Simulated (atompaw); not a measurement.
Building the PAW (atompaw) potential for cobalt (Co) (LDA (PW92), scalar-relativistic).

* Element: Co
* Generator: atompaw 4.2.0.5
* Type: PAW
* Functional: LDA (PW92)
* Relativity: scalar-relativistic
* Frozen core: [Ar]
* Valence charge: 9
* Reference configuration: 3d7 4s2 4p0
* Partial waves: 4s (bound): rc 2.80 bohr; 4s channel at 0.15 Ry: rc 2.80 bohr; 4p (bound, empty): rc 2.80 bohr; 4p channel at 1.5 Ry: rc 2.80 bohr; 3d (bound): rc 1.60 bohr; 3d channel at 0.3 Ry: rc 1.60 bohr
* Local potential: troulliermartins scheme with l = 3 at 0 Ry, radius 2.60 bohr
* Core correction: smooth core density matched at 1.65 bohr
* Augmentation charge: sinc compensation charge, radius 2.50 bohr; PAW radius 2.80 bohr; waves and projectors: custom rrkj gramschmidtortho

All-electron outer shells of the reference configuration (LDA (PW92), scalar-relativistic, ld1.x):

```csv
shell,level (eV),outermost node (bohr),outermost maximum (bohr)
3s,-101.87,0.31,0.67
3p,-65.52,0.28,0.68
3d,-8.46,–,0.66
4s,-5.67,0.96,2.29
4p,-1.39,1.05,3.21
```

Calculated quality:

* Cutoffs needed: 40 Ry and 70 Ry (the cutoffs (Ry, on a coarse ladder) from which the occupation-weighted sum of valence levels, in a spherical-Bessel basis at the reference potential, stays within 10 and 1 mRy of its value at 400 Ry)
* Ghost test: no extra level below or beside the all-electron valence levels (s, p, d, f tested) (spherical-Bessel basis up to 400 Ry, 20 bohr box)
* Lowest eigenvalue of the overlap operator: 0.37 (s channel)
* Overlap eigenvalues printed by atompaw (projector basis): 0.00491, 0.0354, 0.969, 6.57, 6.73, 24.2
* Share of each valence orbital outside the PAW sphere: 4s 46 %, 4p 77 %, 3d 2 %

Generation and tests took about 21 s on one core of a shared server CPU.
